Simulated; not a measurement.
Values are calculated unless marked as measured or tabulated.
Fm, 100 electrons, occupied as [Rn] 5f12 7s2 (the NIST ground configuration). Level of theory: Dirac Kohn-Sham, PBE, spin-unpolarised, spherical densities, finite nucleus; open shells are shared between the two j in proportion to 2j + 1; Fermi nuclear charge, rms radius 5.89 fm (estimated from 0.836 A^(1/3) + 0.57 fm) (a radial shooting solver on a logarithmic mesh with Libxc functionals).

Unscreened Slater integrals over Kohn-Sham orbitals (cm^-1). Large and small components are both included.

\begin{tabular}{lr}
integral & value \\ \hline
F0(5f7/2,5f7/2) & 175910 \\
F2(5f7/2,5f7/2) & 85352 \\
F4(5f7/2,5f7/2) & 55249 \\
F6(5f7/2,5f7/2) & 40418 \\
F0(5f7/2,7s1/2) & 65973 \\
G3(5f7/2,7s1/2) & 3382.6 \\
F0(5f7/2,5f5/2) & 179430 \\
F2(5f7/2,5f5/2) & 87298 \\
F4(5f7/2,5f5/2) & 56586 \\
G2(5f7/2,5f5/2) & 87144 \\
G4(5f7/2,5f5/2) & 56508 \\
G6(5f7/2,5f5/2) & 41371 \\
F0(5f7/2,6p3/2) & 133580 \\
F2(5f7/2,6p3/2) & 55993 \\
G2(5f7/2,6p3/2) & 35658 \\
G4(5f7/2,6p3/2) & 26119 \\
F0(7s1/2,7s1/2) & 51474 \\
F0(7s1/2,5f5/2) & 66181 \\
G3(7s1/2,5f5/2) & 3030.6 \\
F0(7s1/2,6p3/2) & 63978 \\
G1(7s1/2,6p3/2) & 7617.1 \\
F0(5f5/2,5f5/2) & 183120 \\
F2(5f5/2,5f5/2) & 89438 \\
F4(5f5/2,5f5/2) & 58077 \\
F0(5f5/2,6p3/2) & 135080 \\
F2(5f5/2,6p3/2) & 55481 \\
G2(5f5/2,6p3/2) & 33865 \\
G4(5f5/2,6p3/2) & 25042 \\
F0(6p3/2,6p3/2) & 116670 \\
F2(6p3/2,6p3/2) & 63232 \\
\end{tabular}

Timing: the run behind this took 0.22 s of wall time on one thread (processor not recorded).
